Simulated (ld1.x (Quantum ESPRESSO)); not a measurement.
**Building the RRKJ potential for Am (Z = 95) (LDA (PZ), scalar-relativistic).**

- Element: americium
- Generator: ld1.x (Quantum ESPRESSO) 7.5
- Type: norm-conserving RRKJ (Kleinman–Bylander form)
- Functional: LDA (PZ)
- Relativity: scalar-relativistic
- Frozen core: [Xe] 4f14 5d10 5f6
- Valence charge: 11
- Reference configuration: 6s2 6p6 6d0 7s0 7p0 (charge +3)
- Partial waves: 6p (bound): rc 2.50 bohr; 6d (bound, empty): rc 3.40 bohr; 6f channel at -0.1 Ry: rc 2.65 bohr; 6s (bound): rc 2.20 bohr
- Local potential: the s channel
- Core correction: none

All-electron outer shells of the reference configuration (LDA (PZ), scalar-relativistic, ld1.x):

```
shell  level (eV)  outermost node (bohr)  outermost maximum (bohr)
   6s      -78.09                   0.73                      1.26
   6p      -48.97                   0.83                      1.50
   5f      -29.80                   0.41                      0.95
   6d      -23.18                   1.00                      2.08
   7s      -23.05                   1.61                      2.88
   7p      -16.34                   1.98                      3.56
```

Q: Estimate the cutoffs (Ry, on a coarse ladder) from which the occupation-weighted sum of valence levels, in a spherical-Bessel basis at the reference potential, stays within 10 and 1 mRy of its value at 400 Ry.

A: 25 Ry and 40 Ry.

Q: Does the potential have ghost states?

A: No extra level below or beside the all-electron valence levels (p, d, f, s tested).

Q: Which valence shell sets the plane-wave cutoff?

A: 6s: its level needs 35 Ry to come within 1 mRy, against 21 Ry for 6p.

Q: Tests: 6s2 6p6 6d1 7s2 7p0; 6s2 6p6 6d1 7s1 7p0; 6s2 6p6 6d1 7s0 7p0; 6s2 6p5 6d1 7s2 7p0; 6s2 6p6 6d0 7s2 7p0; 6s2 6p6 6d1.5 7s1.5 7p0; 6s2 6p6 6d1 7s1 7p1. Which has the largest error in its energy relative to the reference configuration, and how large is it?

A: 6s2 6p5 6d1 7s2 7p0, with +5451 meV (all-electron minus pseudo) on -9.01 eV.

The run behind this took 4.2 s of wall time on one thread (processor not recorded).
